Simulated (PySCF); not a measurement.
A mixed set of molecules.

All values: wB97X-D/def2-SVPD (PySCF) at PBE0-D3(BJ)/def2-SVP geometries, gas phase, one conformer each. Core orbitals are frozen in the response; Δα² is half the sum of the squared differences of the principal polarisabilities. The calculation is non-relativistic, for germanium and bromine too.

Task: Rank by polarisability anisotropy Δα, lowest first.
A. `c1ccc2cnccc2c1`
B. SiH2MeBr (`[H][Si]([H])(C)Br`)
C. `[CH3:1][CH2:2][CH2:3][Ge@H:4]([SiH3:5])[GeH3:6]` with C1–C2–C3–Ge4 -179°, C2–C3–Ge4–Si5 58°
D. `[H]B([H])([H])<-O(CC)CC` (B(OEt2)H3)
E. `[CH2:1]=[CH:2][C:3](=[O:4])[F:5]` with C1–C2–C3–O4 0°
F. `[H]/[N:9]=[CH:8]\[c:7]1[cH:6][cH:5][cH:4][c:3]([C:2]#[CH:1])[cH:10]1` with C6–C7–C8–N9 180°

Result: D (1.55 Å³), B (2.48 Å³), E (3.26 Å³), C (3.93 Å³), A (12.14 Å³), F (12.67 Å³).

Task: Rank by vertical ionisation energy (ΔSCF), lowest first.
A. `c12ccccc1cncc2`
B. `[CH2](CC)[Ge@@H]([GeH3])[SiH3]`
C. `O=C(C=C)F`
D. `[H][Si]([H])(C)Br`

Result: A (8.52 eV), B (9.32 eV), D (10.63 eV), C (11.28 eV).

Task: Rank by HOMO energy, lowest first.
A. `C1=CC=C2C=NC=CC2=C1`
B. `[Ge@@H]([SiH3])([GeH3])[CH2]CC`
C. `c1cc(/C=N\[H])cc(C#C)c1`
D. `C=CC(=O)F`
E. `[H]B([H])([H])<-O(CC)CC`
F. `[H][Si]([H])(C)Br`

Result: D (-10.78 eV), F (-10.14 eV), E (-9.52 eV), B (-9.28 eV), C (-8.93 eV), A (-8.43 eV).

All values together:

```json
{"SMILES": "C=CC(=O)F", "formula": "C3H3FO", "μ (D)": "3.32", "HOMO (eV)": "-10.78", "LUMO (eV)": "-0.33", "α (Å³)": "6.04", "Δα (Å³)": "3.26", "electrons": "38", "α per electron (Å³)": "0.159", "ΔSCF removal energy (eV)": "11.28"}
{"SMILES": "[H]/N=C\\c1cccc(C#C)c1", "formula": "C9H7N", "μ (D)": "2.84", "HOMO (eV)": "-8.93", "LUMO (eV)": "-0.08", "α (Å³)": "17.20", "Δα (Å³)": "12.67", "electrons": "68", "α per electron (Å³)": "0.253", "ΔSCF removal energy (eV)": "–"}
{"SMILES": "[H][Si]([H])(C)Br", "formula": "CH5BrSi", "μ (D)": "2.04", "HOMO (eV)": "-10.14", "LUMO (eV)": "1.56", "α (Å³)": "9.14", "Δα (Å³)": "2.48", "electrons": "60", "α per electron (Å³)": "0.152", "ΔSCF removal energy (eV)": "10.63"}
{"SMILES": "c1ccc2cnccc2c1", "formula": "C9H7N", "μ (D)": "2.62", "HOMO (eV)": "-8.43", "LUMO (eV)": "0.03", "α (Å³)": "16.33", "Δα (Å³)": "12.14", "electrons": "68", "α per electron (Å³)": "0.240", "ΔSCF removal energy (eV)": "8.52"}
{"SMILES": "CC[CH2][Ge@H]([SiH3])[GeH3]", "formula": "C3H14Ge2Si", "μ (D)": "1.05", "HOMO (eV)": "-9.28", "LUMO (eV)": "1.51", "α (Å³)": "20.17", "Δα (Å³)": "3.93", "electrons": "110", "α per electron (Å³)": "0.183", "ΔSCF removal energy (eV)": "9.32"}
{"SMILES": "[H]B([H])([H])<-O(CC)CC", "formula": "C4H13BO", "μ (D)": "5.00", "HOMO (eV)": "-9.52", "LUMO (eV)": "2.04", "α (Å³)": "10.97", "Δα (Å³)": "1.55", "electrons": "50", "α per electron (Å³)": "0.219", "ΔSCF removal energy (eV)": "–"}
```

Conformers: `[CH2:1]=[CH:2][C:3](=[O:4])[F:5]` with C1–C2–C3–O4 0°; `[H]/[N:9]=[CH:8]\[c:7]1[cH:6][cH:5][cH:4][c:3]([C:2]#[CH:1])[cH:10]1` with C6–C7–C8–N9 180°; `[CH3:1][CH2:2][CH2:3][Ge@H:4]([SiH3:5])[GeH3:6]` with C1–C2–C3–Ge4 -179°, C2–C3–Ge4–Si5 58°; `[H]B([H])([H])<-O(CC)CC`.

A dash marks a removal energy that wasn't run or isn't settled.

Task: How closely does the mean polarisability follow the number of electrons in this set?

Result: The correlation coefficient is 0.87; α per electron runs from 0.152 to 0.253 Å³.

Time and hardware: 6 timed runs behind this (TDDFT wB97X-D/def2-SVPD; inputs of 8 to 20 atoms) needed 29 s to 5.3 min of wall time each (median 91 s), on one thread of AMD EPYC or AMD EPYC 7R43 (where recorded). Some hosts were shared with other jobs.
